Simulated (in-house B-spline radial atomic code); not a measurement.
Ionisation energies along the 27-electron series, configuration [Ar] 3d9, as differences of self-consistent energies. Dirac energy differences include first-order Breit, QED and recoil terms. NIST's values go from ground level to ground level; the uncertainty of those that are theory runs from under 0.1 % in few-electron ions to several per cent in heavy many-electron ones. Computed with a B-spline radial code for spherical atoms: Dirac-Hartree-Fock, average of the configuration, finite nuclei.

For ions that NIST doesn't list, the configuration is carried over from the isoelectronic series.

```json
{"ion": "Am68+", "configuration after": "[Ar] 3d8", "ionisation energy (eV)": "8313.5", "IE/(q+1)² (eV)": "1.7462", "Breit and QED recoil part (eV)": "-9.4899", "tabulated value (eV)": "8210", "tabulated kind": "tabulated theory", "computed minus tabulated (eV)": "103"}
{"ion": "Cm69+", "configuration after": "[Ar] 3d8", "ionisation energy (eV)": "?", "IE/(q+1)² (eV)": "?", "Breit and QED recoil part (eV)": "?", "tabulated value (eV)": "?", "tabulated kind": "tabulated theory", "computed minus tabulated (eV)": "?"}
{"ion": "Bk70+", "configuration after": "[Ar] 3d8", "ionisation energy (eV)": "8778.2", "IE/(q+1)² (eV)": "1.7414", "Breit and QED recoil part (eV)": "-10.301", "tabulated value (eV)": "8670", "tabulated kind": "tabulated theory", "computed minus tabulated (eV)": "108"}
{"ion": "Cf71+", "configuration after": "[Ar] 3d8", "ionisation energy (eV)": "9015.4", "IE/(q+1)² (eV)": "1.7391", "Breit and QED recoil part (eV)": "-10.724", "tabulated value (eV)": "8900", "tabulated kind": "tabulated theory", "computed minus tabulated (eV)": "115"}
{"ion": "Es72+", "configuration after": "[Ar] 3d8", "ionisation energy (eV)": "9255.8", "IE/(q+1)² (eV)": "1.7369", "Breit and QED recoil part (eV)": "-11.159", "tabulated value (eV)": "9140", "tabulated kind": "tabulated theory", "computed minus tabulated (eV)": "116"}
{"ion": "Fm73+", "configuration after": "[Ar] 3d8", "ionisation energy (eV)": "9499.6", "IE/(q+1)² (eV)": "1.7348", "Breit and QED recoil part (eV)": "-11.605", "tabulated value (eV)": "9370", "tabulated kind": "tabulated theory", "computed minus tabulated (eV)": "130"}
{"ion": "Md74+", "configuration after": "[Ar] 3d8", "ionisation energy (eV)": "9746.5", "IE/(q+1)² (eV)": "1.7327", "Breit and QED recoil part (eV)": "-12.063", "tabulated value (eV)": "9620", "tabulated kind": "tabulated theory", "computed minus tabulated (eV)": "127"}
{"ion": "No75+", "configuration after": "[Ar] 3d8", "ionisation energy (eV)": "?", "IE/(q+1)² (eV)": "?", "Breit and QED recoil part (eV)": "?", "tabulated value (eV)": "?", "tabulated kind": "tabulated theory", "computed minus tabulated (eV)": "?"}
{"ion": "Lr76+", "configuration after": "[Ar] 3d8", "ionisation energy (eV)": "10250.4", "IE/(q+1)² (eV)": "1.7288", "Breit and QED recoil part (eV)": "-13.016", "tabulated value (eV)": "10110", "tabulated kind": "tabulated theory", "computed minus tabulated (eV)": "140"}
{"ion": "Rf77+", "configuration after": "[Ar] 3d8", "ionisation energy (eV)": "10507.2", "IE/(q+1)² (eV)": "1.727", "Breit and QED recoil part (eV)": "-13.511", "tabulated value (eV)": "10360", "tabulated kind": "tabulated theory", "computed minus tabulated (eV)": "147"}
{"ion": "Db78+", "configuration after": "[Ar] 3d8", "ionisation energy (eV)": "10767.3", "IE/(q+1)² (eV)": "1.7253", "Breit and QED recoil part (eV)": "-14.018", "tabulated value (eV)": "10610", "tabulated kind": "tabulated theory", "computed minus tabulated (eV)": "157"}
{"ion": "Sg79+", "configuration after": "[Ar] 3d8", "ionisation energy (eV)": "11030.7", "IE/(q+1)² (eV)": "1.7236", "Breit and QED recoil part (eV)": "-14.539", "tabulated value (eV)": "10870", "tabulated kind": "tabulated theory", "computed minus tabulated (eV)": "161"}
{"ion": "Bh80+", "configuration after": "[Ar] 3d8", "ionisation energy (eV)": "11297.5", "IE/(q+1)² (eV)": "1.7219", "Breit and QED recoil part (eV)": "-15.072", "tabulated value (eV)": "11130", "tabulated kind": "tabulated theory", "computed minus tabulated (eV)": "167"}
{"ion": "Hs81+", "configuration after": "[Ar] 3d8", "ionisation energy (eV)": "11567.5", "IE/(q+1)² (eV)": "1.7203", "Breit and QED recoil part (eV)": "-15.619", "tabulated value (eV)": "11390", "tabulated kind": "tabulated theory", "computed minus tabulated (eV)": "177"}
{"ion": "Mt82+", "configuration after": "[Ar] 3d8", "ionisation energy (eV)": "?", "IE/(q+1)² (eV)": "?", "Breit and QED recoil part (eV)": "?", "tabulated value (eV)": "?", "tabulated kind": "tabulated theory", "computed minus tabulated (eV)": "?"}
{"ion": "Ds83+", "configuration after": "[Ar] 3d8", "ionisation energy (eV)": "12117.6", "IE/(q+1)² (eV)": "1.7173", "Breit and QED recoil part (eV)": "-16.752", "tabulated value (eV)": "11930", "tabulated kind": "tabulated theory", "computed minus tabulated (eV)": "188"}
{"ion": "Rg84+", "configuration after": "[Ar] 3d8", "ionisation energy (eV)": "12397.6", "IE/(q+1)² (eV)": "1.7159", "Breit and QED recoil part (eV)": "-17.339", "tabulated value (eV)": "-", "tabulated kind": "-", "computed minus tabulated (eV)": "-"}
```

(1) Fill in the row of Cm69+.

(2) Fill in the row of No75+.

(3) Fill in the row of Mt82+.

Where a p, d or f electron is removed, the computed value is a mean over both j, so part of the spin-orbit splitting enters the gap to the tabulated one, beside averaging over terms, missing correlation and the tabulated value's own uncertainty.

## Answers

(1) ionisation energy (eV): 8544.2; IE/(q+1)² (eV): 1.7437; Breit and QED recoil part (eV): -9.8899; tabulated value (eV): 8440; computed minus tabulated (eV): 104.

(2) ionisation energy (eV): 9996.8; IE/(q+1)² (eV): 1.7307; Breit and QED recoil part (eV): -12.533; tabulated value (eV): 9860; computed minus tabulated (eV): 137.

(3) ionisation energy (eV): 11840.9; IE/(q+1)² (eV): 1.7188; Breit and QED recoil part (eV): -16.179; tabulated value (eV): 11660; computed minus tabulated (eV): 181.

Run times: 34 timed runs behind this took 0.29 to 0.86 s of wall time each (median 0.53 s), on one thread (processor not recorded).
